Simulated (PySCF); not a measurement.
Cu (SMILES [Cu+]), charge +1, singlet.

PySCF was given this input:
```python
from pyscf import gto, scf, dft

mol = gto.M(
    atom='''
Cu    0.00000000    0.00000000    0.00000000
''',
    basis='cc-pvtz',
    charge=1,
    verbose=4,
)

mf = dft.RKS(mol)
mf.xc = 'revpbe'
mf.kernel()
```

Q: What does this run give for the number of basis functions, HOMO-LUMO gap, total energy, HOMO energy?

A: 
```yaml
number_of_basis_functions: 68
HOMO-LUMO gap: 2.15 eV
total_energy: -1640.1419 Eh
HOMO energy: -13.56 eV
```
